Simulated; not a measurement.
Question: Spin polarisation of the 5s1 shell in Ag. Start: [Kr] 4d10 5s(up 0.5, down 0.5); electrons of 5s are moved from spin down to spin up, other shells keep equal spins. Calculated with a radial shooting solver on a logarithmic mesh with Libxc functionals: non-relativistic Kohn-Sham, TPSS, spin-polarised, spherical densities, point nucleus; meta-GGA in the generalised Kohn-Sham scheme. Estimate the energy gained and the exchange splitting at a moment of 1 Bohr magnetons.

Answer: At moment 1 the spin-polarisation energy is -0.230 eV and the 5s exchange splitting 0.881 eV, that is 0.881 eV per Bohr magneton; E = -I m^2/4 would give I = 0.918 eV.

Cost: of two timed runs behind this, the shorter needed 0.2 s of wall time and the longer 0.21 s, on one thread (processor not recorded).
